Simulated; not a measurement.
CH5GeNSSi. The species carries charge 0 and has multiplicity 1. The bonds changed during the relaxation, so this is another structure than the one it started from.

```xyz
10

Si    0.156    1.520   -0.957
S    -1.617    0.360   -1.007
Ge   -0.719   -1.747   -0.932
C    -0.116   -1.443    2.322
N    -0.185   -1.520    1.185
H     1.029    1.253   -2.129
H     0.941    1.259    0.283
H    -0.220    2.962   -0.963
H     0.785   -1.279   -1.189
H    -0.054   -1.365    3.387
```

Task: List the harmonic frequencies (cm⁻¹, unscaled) at PBE0-D4/def2-TZVP. (An estimate is asked.)

Result: the program gave: 51, 76, 122, 153, 173, 183, 244, 350, 528, 622, 633, 679, 710, 739, 781, 931, 938, 944, 1886, 2198, 2200, 2222, 2239, 3452.

Task: Is this a minimum?

Result: Yes, all 24 modes are real.

Task: Give the ideal-gas thermochemistry at 298.15 K and 1 bar (rigid rotor, harmonic oscillator; point group C1, symmetry number 1).

Result: Zero-point energy 137.9 kJ/mol; H(298) − E = 163.7 kJ/mol; entropy 398.2 J/(mol·K), of which translation 172.4, rotation 121.2, vibration 104.6; G(298) − E = 45.0 kJ/mol. Modes under 100 cm⁻¹ are hindered rotations or soft bends, so the harmonic entropy is rough.

Task: And at 400, 500, 600, 800 and 1000 K?

Result: 
| T (K) | H − E (kJ/mol) | S (J/mol/K) | G − E (kJ/mol) |
| --- | --- | --- | --- |
| 400 | 177.6 | 438.3 | 2.3 |
| 500 | 192.9 | 472.3 | -43.3 |
| 600 | 209.3 | 502.1 | -92.0 |
| 800 | 244.8 | 553.1 | -197.7 |
| 1000 | 282.9 | 595.6 | -312.7 |

Wall times of runs on this molecule (10 atoms): PBE0-D4/def2-TZVP vibrational analysis, 2.6 min; PBE0-D4/def2-TZVP relaxation, 3.2 min. They ran on 4 threads of Arm Neoverse V2. The hosts were shared with other jobs. The program was a development build.
